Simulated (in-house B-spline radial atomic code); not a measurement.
A run on Ti⁻ that did not converge. Method: scalar-relativistic (X2C) HSE06, spin-polarised, spherical fractional occupations, exact exchange averaged over the configuration, Fermi nucleus of rms radius 3.5921 fm; computed with an all-electron radial atomic-structure program (B-spline basis).

Command:
```bash
python run_scf.py task.json out
```
Settings (nuclear radius in fm, mass in u):
```
Z                22
configuration    [Ar] 3d3 4s2
hamiltonian      x2c
method           hse06
spin_polarised   True
nucleus          fermi
rms_radius       3.5921
atomic_mass      47.94794
speed_of_light   137.035999084
exact_exchange   averaged over the configuration
```

First and last ten iterations of the last attempt (damped for 15 steps, keeping 80 % of the old Fock matrix, then DIIS):
```
 iter        energy (Eh)    residual
    1        -849.787091    2.99e-01
    2        -849.942341    2.82e-01
    3        -851.662389    1.84e-01
    4        -852.622078    1.12e-01
    5        -853.129156    6.31e-02
    6        -853.379731    4.02e-02
    7        -853.492654    2.48e-02
    8        -853.536858    1.56e-02
    9        -851.953420    8.40e-02
   10        -853.345016    4.33e-02
  111        -851.204593    8.10e-02
  112        -851.201293    8.12e-02
  113        -853.254918    1.16e-01
  114        -852.954451    1.30e-01
  115        -853.241496    6.26e-02
  116        -853.046583    1.35e-01
  117        -853.329916    5.05e-02
  118        -853.498614    2.24e-02
  119        -853.554503    6.13e-03
  120        -851.216531    8.09e-02
 not converged after 120 iterations
```

The smallest residual met was 4.2e-03; the threshold is about 2e-07. No energy from this run should be used. Time taken, with all properties: 12 s on 1 thread of Arm Neoverse V1, with other jobs on the host.
